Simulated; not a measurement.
Input:

Input:
```yaml
crystal:
  periodic: [false, false, false]
  atoms:
    - {symbol: In, position_ang: [0.00000000, 0.00000000, 0.00000000]}
    - {symbol: F, position_ang: [0.00000000, 0.00000000, 1.85519857]}
    - {symbol: F, position_ang: [-0.00000000, -0.00000000, -1.85519857]}
basis:
  gaussian:
    orbitals: def2-TZVPD
hamiltonian:
  xc: {name: CAM-B3LYP}
total_charge: 1
output: {forces: true}
```

Question: What final total energy does it print?

Answer: -389.55128 Eh (CAM-B3LYP/def2-TZVPD). The basis has 136 functions.
